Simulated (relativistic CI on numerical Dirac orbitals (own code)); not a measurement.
Inner-shell lines of W⁴⁴⁺

Method of calculation: Dirac-Coulomb-Breit CI, orbitals from a KLI potential per configuration, model QED (radiative potential, 1s self-energy scaled to tabulated hydrogen-like ionisation energies), valence Slater integrals scaled by 0.85 (own radial code, finite nucleus).

Configuration list (outside the closed core [Ne] 3s2 3d10): 3p⁶4s², 3p⁵4s²4d, 3p⁵4s²5s, 3p⁵4s²5d, 3p⁵4s4p5d, 3p⁶4s4p, 3p⁵4s4p5s. Levels of other configurations are missing.

The table holds the strongest lines. The upper levels have an inner-shell vacancy. Auger decay, open to those above the ionisation limit, is not computed, and radiative decays to configurations outside the model are missing too. Absolute energies can be off by a few tenths of a per cent, and at this charge the scaling can make term splittings too narrow, so close lines can change order. LS names give the leading component, which can be well under half, for lower levels too. Brackets number the levels in order of energy.

| λ (Å) | Upper | Lower | A (s⁻¹) | gA (s⁻¹) |
| --- | --- | --- | --- | --- |
| 5.26138 | 3p⁵4s²4d ¹P°1 [12] | 3p⁶4s² ¹S0 [1] | 1.05e+14 | 3.14e+14 |
| 4.69176 | 3p⁵4s²4d ³D°1 [15] | 3p⁶4s² ¹S0 [1] | 4.79e+13 | 1.44e+14 |
| 3.97186 | 3p⁵4s4p5d ³D1 [70] | 3p⁶4s4p ³P°1 [3] | 3.24e+13 | 9.73e+13 |
| 3.97157 | 3p⁵4s4p5d ³P2 [72] | 3p⁶4s4p ³P°1 [3] | 2.10e+13 | 1.05e+14 |
| 3.97137 | 3p⁵4s4p5d ³D1 [66] | 3p⁶4s4p ³P°0 [2] | 4.84e+13 | 1.45e+14 |
| 3.97052 | 3p⁵4s4p5d ³P2 [100] | 3p⁶4s4p ³P°2 [4] | 3.46e+13 | 1.73e+14 |
| 3.97007 | 3p⁵4s4p5d ³D2 [77] | 3p⁶4s4p ³P°1 [3] | 2.87e+13 | 1.44e+14 |
| 3.96964 | 3p⁵4s²5d ¹P°1 [34] | 3p⁶4s² ¹S0 [1] | 5.56e+13 | 1.67e+14 |
| 3.9689 | 3p⁵4s4p5d ³S1 [101] | 3p⁶4s4p ³P°2 [4] | 5.14e+13 | 1.54e+14 |
| 3.96882 | 3p⁵4s4p5d ¹D2 [127] | 3p⁶4s4p ¹P°1 [5] | 2.36e+13 | 1.18e+14 |
| 3.96856 | 3p⁵4s4p5d ³D3 [103] | 3p⁶4s4p ³P°2 [4] | 2.18e+13 | 1.53e+14 |
| 3.96849 | 3p⁵4s4p5d ¹P1 [128] | 3p⁶4s4p ¹P°1 [5] | 5.14e+13 | 1.54e+14 |
| 3.96815 | 3p⁵4s4p5d ³P2 [104] | 3p⁶4s4p ³P°2 [4] | 1.49e+13 | 7.43e+13 |
| 3.96495 | 3p⁵4s4p5d ³D3 [108] | 3p⁶4s4p ³P°2 [4] | 1.55e+13 | 1.09e+14 |
| 3.62662 | 3p⁵4s4p5d ³D2 [157] | 3p⁶4s4p ³P°1 [3] | 1.48e+13 | 7.39e+13 |
| 3.62587 | 3p⁵4s4p5d ³D1 [155] | 3p⁶4s4p ³P°0 [2] | 2.30e+13 | 6.89e+13 |
| 3.62459 | 3p⁵4s²5d ³D°1 [143] | 3p⁶4s² ¹S0 [1] | 2.74e+13 | 8.21e+13 |
| 3.62357 | 3p⁵4s4p5d ³D3 [174] | 3p⁶4s4p ³P°2 [4] | 2.58e+13 | 1.80e+14 |
| 3.62351 | 3p⁵4s4p5d ³D2 [175] | 3p⁶4s4p ³P°2 [4] | 1.84e+13 | 9.22e+13 |
| 3.62321 | 3p⁵4s4p5d ³F2 [191] | 3p⁶4s4p ¹P°1 [5] | 2.56e+13 | 1.28e+14 |

Timing: the run behind this took 0.79 s of wall time on one thread (processor not recorded).
